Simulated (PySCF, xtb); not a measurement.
B(H)2(Cl)(OH2) (BClH4O), SMILES BCl.O (of its parts, which are bonded in the computed structure), neutral, multiplicity 1.

Harmonic wavenumbers (cm⁻¹) from GFN2-xTB (xtb 6.7.1) at its own minimum, in rising order: 175, 291, 465, 582, 684, 826, 869, 947, 1034, 1199, 1446, 2566, 2593, 3461, 3476.

Task: What does B3LYP-D3(BJ)/def2-TZVP (PySCF) give at its own minimum? (Estimate from the structure and the level; the computed values follow.)

Result: 152, 273, 461, 617, 666, 766, 886, 1042, 1124, 1199, 1641, 2561, 2645, 3702, 3784. Paired by order, the mean absolute difference is 77 cm⁻¹ and the zero-point energies are 29.5 and 30.8 kcal/mol.
